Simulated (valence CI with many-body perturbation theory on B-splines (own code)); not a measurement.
From CI to CI+MBPT in Rf97+

Computed by relativistic CI+MBPT: five valence electrons over a frozen Dirac-Fock core [He], radial functions for each j: 9 s, 9 p, 8 d, 6 f, 3 g, 1 h, with the one-electron correlation potential Σ1, the two-electron term Σ2, the three-electron term Σ3, Breit, model QED; selected CI, second order for the rest (own B-spline code, finite nucleus).

No measured spectrum was set against this ion. As an estimate, large intervals hold to a few tenths of a per cent, small ones and those within an open d or f shell to about a per cent. Among the levels kept, up to 1500 cm⁻¹ of a level comes from second order outside the variational space, and about a tenth of that is noise between levels of different J, which matters for small intervals.

Each rung adds one term. CI alone is the Dirac-Coulomb CI over the frozen core; QED comes last and gives the full result, which names the levels. Energies are above (2s^2 2p1/2^2 2p3/2) J=3/2 on the same rung, in Ry.

Levels are named by their leading jj configuration (3d3/2^4 stands for four electrons in 3d with j = 3/2), which in mixed levels can hold well under half, so a name can repeat and another be missing. Letters in brackets count levels of one name in rising energy.

```csv
Level,CI alone,+ Σ1,+ Σ2,+ Σ3,+ Breit,Full
(2s^2 2p1/2 2p3/2^2) J=3/2,550.6,550.7,550.7,550.7,543.9,543.9
(2s^2 2p1/2 2p3/2^2) J=5/2,554.0,554.0,554.0,554.0,545.0,545.0
(2s^2 2p1/2 2p3/2^2) J=1/2,558.5,558.5,558.5,558.5,552.3,552.3
(2s 2p1/2^2 2p3/2^2) J=5/2,596.2,596.2,596.2,596.1,592.7,588.2
(2s 2p1/2^2 2p3/2^2) J=1/2,606.9,606.9,606.9,606.9,605.9,601.3
(2s 2p1/2^2 2p3/2^2) J=3/2,608.4,608.4,608.3,608.3,606.1,601.5
(2s^2 2p3/2^3) J=3/2,1112.2,1112.3,1112.3,1112.3,1099.3,1099.2
(2s 2p1/2 2p3/2^3) J=3/2 [a],1149.9,1150.0,1150.0,1149.9,1141.3,1136.7
(2s 2p1/2 2p3/2^3) J=5/2,1155.5,1155.5,1155.5,1155.5,1144.3,1139.7
(2s 2p1/2 2p3/2^3) J=3/2 [b],1163.6,1163.6,1163.6,1163.5,1153.8,1149.3
(2s 2p1/2 2p3/2^3) J=1/2,1162.5,1162.6,1162.5,1162.5,1153.9,1149.3
(2p1/2^2 2p3/2^3) J=3/2,1211.7,1211.6,1211.6,1211.5,1207.4,1198.3
(2s^2 2p1/2^2 3s) J=1/2,1238.1,1238.1,1238.2,1238.1,1236.9,1237.5
(2s^2 2p1/2^2 3p1/2) J=1/2,1251.5,1251.5,1251.6,1251.5,1251.8,1251.0
(2s^2 2p1/2^2 3p3/2) J=3/2,1415.0,1415.0,1415.0,1415.0,1413.2,1412.5
(2s^2 2p1/2^2 3d3/2) J=3/2,1425.0,1425.0,1425.0,1425.0,1423.2,1422.3
(2s^2 2p1/2^2 3d5/2) J=5/2,1460.9,1460.9,1461.0,1460.9,1458.4,1457.6
(2s 2p3/2^4) J=1/2,1717.4,1717.5,1717.5,1717.4,1703.0,1698.4
(2p1/2 2p3/2^4) J=1/2,1767.3,1767.4,1767.3,1767.3,1756.4,1747.2
(2s^2 2p1/2 2p3/2 3s) J=3/2 [a],1792.6,1792.6,1792.7,1792.6,1784.1,1784.7
(2s^2 2p1/2 2p3/2 3s) J=5/2,1795.5,1795.5,1795.6,1795.5,1785.1,1785.7
(2s^2 2p1/2 2p3/2 3s) J=1/2,1793.8,1793.9,1793.9,1793.9,1785.3,1785.9
(2s^2 2p1/2 2p3/2 3s) J=3/2 [b],1796.1,1796.2,1796.2,1796.2,1786.1,1786.7
(2s^2 2p1/2 2p3/2 3p1/2) J=1/2,1805.5,1805.6,1805.6,1805.6,1798.4,1797.7
(2s^2 2p1/2 2p3/2 3p1/2) J=3/2 [a],1806.5,1806.6,1806.6,1806.5,1798.7,1797.9
(2s^2 2p1/2 2p3/2 3p1/2) J=5/2,1808.6,1808.7,1808.7,1808.6,1799.2,1798.5
(2s^2 2p1/2 2p3/2 3p1/2) J=3/2 [b],1814.0,1814.0,1814.0,1814.0,1806.2,1805.4
(2s 2p1/2^2 2p3/2 3s) J=5/2,1833.4,1833.4,1833.4,1833.3,1828.5,1824.6
(2s 2p1/2^2 2p3/2 3s) J=3/2 [a],1836.8,1836.8,1836.8,1836.8,1832.3,1828.4
(2s 2p1/2^2 2p3/2 3s) J=1/2,1844.0,1844.0,1844.0,1843.9,1840.2,1836.3
(2s 2p1/2^2 2p3/2 3s) J=3/2 [b],1845.6,1845.6,1845.6,1845.5,1841.9,1837.9
```

Task: How does the ionisation energy move along the ladder, and which term matters most?

Result: CI alone 34661, + Σ1 34662, + Σ2 34662, + Σ3 34662, + Breit 34626, + QED 34614 eV. The largest step is Breit, -35 eV. NIST lists 34600 ± 400 eV (theoretical).

Cost: the calculation behind this took 2.9 min of wall time on one thread of Arm Neoverse V1. The host was shared, so the time is rough.
